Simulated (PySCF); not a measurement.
H₇NO₂Si₂, SMILES N[Si](O)(O)[SiH3]. Atoms are numbered in the order given.

```xyz
12

N      1.3766     1.3960     0.0000
Si     0.4121    -0.0508     0.0000
O      0.7822    -0.8604    -1.4133
O      0.7822    -0.8604     1.4133
Si    -1.9159     0.1369     0.0000
H      1.3886     1.9816     0.8334
H      1.3886     1.9816    -0.8334
H      1.7243    -0.8900    -1.6390
H      1.7243    -0.8900     1.6390
H     -2.3633     0.8970    -1.2037
H     -2.5978    -1.1878     0.0000
H     -2.3633     0.8970     1.2037
```

Geometry: TPSSh-D3(BJ)/def2-SVP. The structure was generated by enumeration, and PubChem lists no compound with its InChIKey, so it may never have been made. One conformer was computed; it need not be the lowest.

The numbers are results of PySCF with PBE/def2-TZVP, not measurements.

Atomic charges (e):

| atom | Mulliken | IAO | Löwdin | meta-Löwdin |
|---|---|---|---|---|
| N1 | -0.58 | -0.87 | -0.25 | -0.74 |
| Si2 | 0.56 | 1.25 | -0.25 | 1.12 |
| O3 | -0.48 | -0.78 | -0.10 | -0.73 |
| O4 | -0.48 | -0.78 | -0.10 | -0.73 |
| Si5 | -0.04 | 0.18 | 0.12 | 0.11 |
| H6 | 0.23 | 0.27 | 0.16 | 0.24 |
| H7 | 0.23 | 0.27 | 0.16 | 0.24 |
| H8 | 0.30 | 0.36 | 0.17 | 0.34 |
| H9 | 0.30 | 0.36 | 0.17 | 0.34 |
| H10 | -0.02 | -0.09 | -0.03 | -0.06 |
| H11 | -0.01 | -0.08 | -0.03 | -0.05 |
| H12 | -0.02 | -0.09 | -0.03 | -0.06 |

Computed Mayer and Wiberg (Löwdin basis) orders of the bonds:
| bond | Mayer | Wiberg |
|---|---|---|
| N1–Si2 | 1.12 | 1.49 |
| Si2–O3 | 1.24 | 1.66 |
| Si2–O4 | 1.24 | 1.66 |
| Si2–Si5 | 0.90 | 1.06 |
| N1–H6 | 0.91 | 0.95 |
| N1–H7 | 0.91 | 0.95 |
| O3–H8 | 0.88 | 1.01 |
| O4–H9 | 0.88 | 1.01 |
| Si5–H10 | 0.94 | 0.96 |
| Si5–H11 | 0.94 | 0.96 |
| Si5–H12 | 0.94 | 0.96 |
